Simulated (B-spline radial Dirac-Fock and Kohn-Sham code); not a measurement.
# Form factor and incoherent scattering function of Ac⁴⁴⁺

System: actinium as Ac⁴⁴⁺, configuration [Kr] 4d9.

These are calculated numbers from a B-spline atomic structure program; the model is relativistic Hartree-Fock (Dirac-Fock) wave functions, averaged over the configuration. f₀ is the Fourier transform of the spherical electron density, S the Waller-Hartree incoherent function, and s = sin θ/λ.

```
s (Å⁻¹)      f₀       S
      0  45.000   0.000
   0.05  44.952   0.039
    0.1  44.809   0.157
   0.15  44.571   0.351
    0.2  44.242   0.619
   0.25  43.825   0.955
    0.3  43.324   1.355
   0.35  42.743   1.813
    0.4  42.089   2.322
   0.45  41.367   2.876
    0.5  40.584   3.467
    0.6  38.864   4.734
    0.7  36.988   6.073
    0.8  35.015   7.439
    0.9  33.003   8.800
      1  31.003  10.133
    1.1  29.060  11.427
    1.2  27.211  12.675
    1.4  23.890  15.038
    1.6  21.148  17.235
    1.8  18.973  19.276
      2  17.276  21.153
    2.5  14.336  25.076
      3  12.125  28.008
    3.5  10.107  30.278
      4   8.347  32.137
      5   6.006  35.054
      6   4.900  37.222
```

f₀ starts at the number of electrons, 45, and has fallen to half at s ≈ 1.50 Å⁻¹. The sum of ⟨r²⟩ over the electrons is 2.605 bohr².
